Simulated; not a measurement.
Candidate structures and what became of them. PH5. Multiplicity 1 throughout.

Method: frozen-core CCSD(T)/def2-TZVP, restricted.

|  | start | first stationary point | final structure | point group | ΔE (kcal/mol) |
|---|---|---|---|---|---|
| A | pentagonal planar | minimum | same bonds, trigonal bipyramidal | D3h | 0.0 |
| B | trigonal bipyramidal | minimum | same bonds, trigonal bipyramidal | D3h | 0.0 |
| C | square pyramidal | first-order saddle (C4v; square pyramidal; against the end: sorted bond angles differing by up to 40°) | same bonds, trigonal bipyramidal | D3h | 0.0 |

A symmetric start tends to keep its symmetry and may stop on a saddle point; such points were followed down their imaginary modes. ΔE is the electronic energy of the final structure above the lowest one found. Bonds are judged by distance (1.2 times the sum of covalent radii, 1.32 for bridging hydrogen, 1.5 where pieces are held stiffly; atoms across a flat four-ring of two O, N, S or halogen bridges, and doubly bridged s-block atoms, are not joined). An optimiser finds the nearest stationary point, so a lower structure may exist.
A: The run left the plane of its flat start without a push: numerical noise or an electronic solution of lower symmetry broke it.
